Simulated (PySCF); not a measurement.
C3H4ClFSi. Atoms are numbered in the order given.

```xyz
10

F      2.0947     0.0416     0.0000
C      0.8168     0.3935     0.0000
C     -0.2601    -0.4158     0.0000
Cl    -0.2900    -2.1360     0.0000
C     -1.4930     0.4674     0.0000
Si    -0.2577     1.9290     0.0000
H     -2.1177     0.3459     0.8987
H     -2.1177     0.3459    -0.8987
H     -0.2302     2.7850    -1.2173
H     -0.2302     2.7850     1.2173
```

Coordinates come from a ωB97X-D3(BJ)/def2-SVP optimisation. The structure was generated by enumeration, and PubChem lists no compound with its InChIKey, so it may never have been made.

All values below come from ωB97X/def2-TZVP in PySCF.

ESP charges are fitted to the potential on shells at 1.4 to 2.0 van der Waals radii. Atomic charges (e):

```
atom  Löwdin  meta-Löwdin    IAO  ESP fit
----  ------  -----------  -----  -------
F1      0.20        -0.24  -0.25    -0.15
C2     -0.36         0.03   0.00     0.04
C3     -0.50        -0.02  -0.05     0.08
Cl4     0.41        -0.04  -0.02    -0.07
C5     -0.32        -0.43  -0.54        …
Si6     0.36         0.66   0.82        …
H7      0.14         0.12   0.15        …
H8      0.14         0.12   0.15        …
H9     -0.03        -0.10  -0.13        …
H10    -0.03        -0.10  -0.13        …
```

**Question.** Some entries are withheld; supply them. (The exact figures need the calculation; the answer reports its results.)

**Answer.** 
- C5, ESP fit: -0.55
- Si6, ESP fit: 0.43
- H7, ESP fit: 0.19
- H8, ESP fit: 0.19
- H9, ESP fit: -0.08
- H10, ESP fit: -0.08

Computed Mayer and Wiberg (Löwdin basis) orders of the bonds:
```csv
bond,Mayer,Wiberg
F1–C2,1.07,1.80
C2–C3,1.65,1.87
C3–Cl4,1.14,1.73
C3–C5,0.94,1.21
C2–Si6,1.04,1.06
C5–Si6,0.94,1.04
C5–H7,0.96,0.87
C5–H8,0.96,0.87
Si6–H9,0.95,0.93
Si6–H10,0.95,0.93
```
